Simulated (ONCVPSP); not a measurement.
## nitrogen: ONCV pseudisation with PBE, scalar-relativistic reference atom.

ONCVPSP 4.0.1 was run on this input:

```
# ATOM AND REFERENCE CONFIGURATION
# atsym  z   nc   nv     iexc    psfile
  N 7.00    1    2        4      upf
#
#   n    l    f
    1    0    2.00
    2    0    2.00
    2    1    1.00
#
# PSEUDOPOTENTIAL AND OPTIMIZATION
# lmax
    2
#
#   l,   rc,      ep,       ncon, nbas, qcut
    0    0.65    0.00    4    9   10.10
    1    1.40    0.00    4    7   10.30
    2    1.25    0.44    3    6    7.20
#
# LOCAL POTENTIAL
# lloc, lpopt,  rc(5),   dvloc0
    4    5    0.50    2.00
#
# VANDERBILT-KLEINMAN-BYLANDER PROJECTORs
# l, nproj, debl
    0    1    0.90
    1    1    2.80
    2    1    1.60
#
# MODEL CORE CHARGE
# icmod, fcfact, rcfact
    3    1.75    1.50
#
# LOG DERIVATIVE ANALYSIS
# epsh1, epsh2, depsh
   -3.00    5.00    0.02
#
# OUTPUT GRID
# rlmax, drl
    6.00    0.01
#
# TEST CONFIGURATIONS
# ncnf
    4
# nvcnf
#   n    l    f
    2
    2    0    2.00
    2    1    3.00
#
    2
    2    0    2.00
    2    1    2.00
#
    2
    2    0    2.00
    2    1    0.00
#
    2
    2    0    1.00
    2    1    0.00
#
```

Command:

```bash
oncvpsp.x < N.dat > N.out
```

The program printed (shortened: citation, most of the input echo, consistency checks and plot data are left out):

```
ONCVPSP  (Optimized Norm-Conservinng Vanderbilt PSeudopotential)
scalar-relativistic version 4.0.1

#   n    l    f        energy (Ha)
    1    0    2.00    -1.5576818E+01
    2    0    2.00    -1.8065926E+00
    2    1    1.00    -1.3785223E+00

Reference configufation results
  iterations    21
  all-electron total energy (Ha)   -5.28932188D+01

Begin loop to  construct optimized pseudo wave functions
and semi-local pseudopoentials for all angular momenta

Calculating optimized projector #   1

 for l=   0

    Fraction of norm inside rc  0.113027
    Optimizing pswf for qcut=  10.09 a_B^-1,  ecut=  50.89 Ha
    Residual kinetic energy error=  3.19D+00 Ha
 ERROR pspot:  first pseudo wave function has node,          program will stop
 ERROR pspot: try changing psp parameters for this l
```

The run stopped because the optimised pseudo-wave of the first projector has a node, so the radial equation cannot be inverted for a potential.

The run took about 0.35 s on one core of a shared server CPU.
